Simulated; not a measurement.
The numbers below are computed, except where a source is named.
Gd I, configuration [Xe] 4f7 5d1 6s2. Level of theory: scalar-relativistic Kohn-Sham, LDA (Slater exchange, Perdew-Wang correlation), spin-polarised, spherical densities, finite nucleus; open shells are filled with parallel spins first (spin-orbit coupling, left out, can overturn this in heavy ions); Fermi nuclear charge, rms radius 5.1569 fm (a radial shooting solver on a logarithmic mesh with Libxc functionals).

Radial electron density D(r) = 4 pi r^2 rho(r):

| r (bohr) | D(r) (e/bohr) | spin D(r) |
|---|---|---|
| 0.00107 | 4.594 | 0.0000133 |
| 0.001246 | 5.878 | 0.0000169 |
| 0.00145 | 7.492 | 0.0000215 |
| 0.001702 | 9.627 | 0.0000275 |
| 0.001981 | 12.15 | 0.0000345 |
| 0.002306 | 15.25 | 0.0000429 |
| 0.002706 | 19.22 | 0.0000535 |
| 0.00315 | 23.75 | 0.0000653 |
| 0.003668 | 29.08 | 0.0000786 |
| 0.004304 | 35.56 | 0.0000938 |
| 0.005011 | 42.49 | 0.000109 |
| 0.005833 | 50.04 | 0.000122 |
| 0.006845 | 58.35 | 0.000133 |
| 0.007969 | 66.18 | 0.000137 |
| 0.009277 | 73.40 | 0.000131 |
| 0.01089 | 79.67 | 0.000107 |
| 0.01267 | 83.69 | 0.0000620 |
| 0.01475 | 85.37 | -0.00000968 |
| 0.01731 | 84.52 | -0.000118 |
| 0.02016 | 81.72 | -0.000251 |
| 0.02347 | 78.19 | -0.000404 |
| 0.02754 | 75.63 | -0.000567 |
| 0.03206 | 76.27 | -0.000688 |
| 0.03732 | 81.22 | -0.000721 |
| 0.0438 | 90.84 | -0.000557 |
| 0.05099 | 101.8 | -0.0000222 |
| 0.05936 | 110.7 | 0.00131 |
| 0.06965 | 113.3 | 0.00472 |
| 0.08109 | 107.9 | 0.0124 |
| 0.0944 | 97.39 | 0.0300 |
| 0.1108 | 87.47 | 0.0717 |
| 0.129 | 85.38 | 0.156 |
| 0.1501 | 91.29 | 0.321 |
| 0.1762 | 99.10 | 0.644 |
| 0.2051 | 98.13 | 1.17 |
| 0.2388 | 84.40 | 1.99 |
| 0.2802 | 62.32 | 3.20 |
| 0.3262 | 46.11 | 4.65 |
| 0.3798 | 41.91 | 6.20 |
| 0.4457 | 46.66 | 7.60 |
| 0.5188 | 49.80 | 8.35 |
| 0.604 | 45.32 | 8.34 |
| 0.7088 | 34.30 | 7.59 |
| 0.8251 | 23.73 | 6.42 |
| 0.9606 | 16.73 | 5.08 |
| 1.127 | 12.92 | 3.72 |
| 1.312 | 10.61 | 2.59 |
| 1.528 | 8.208 | 1.71 |
| 1.793 | 5.548 | 1.08 |
| 2.087 | 3.452 | 0.720 |
| 2.43 | 2.096 | 0.506 |
| 2.851 | 1.360 | 0.358 |
| 3.319 | 1.015 | 0.244 |
| 3.864 | 0.7765 | 0.148 |
| 4.535 | 0.5359 | 0.0704 |
| 5.279 | 0.3247 | 0.0256 |
| 6.146 | 0.1642 | 0.00501 |
| 7.212 | 0.06403 | -0.00110 |
| 8.396 | 0.02062 | -0.00124 |
| 9.775 | 0.005135 | -0.000516 |
| 11.47 | 0.0008751 | -0.000122 |
| 13.35 | 0.0001183 | -0.0000202 |

D(r) has 4 maxima, at r = 0.0151, 0.0675, 0.188, 0.515 bohr, and minima at 0.0291, 0.124, 0.371 bohr, inside which lie 1.94, 11.15, 29.32 electrons.

The run behind this took 0.3 s on one thread (processor not recorded).
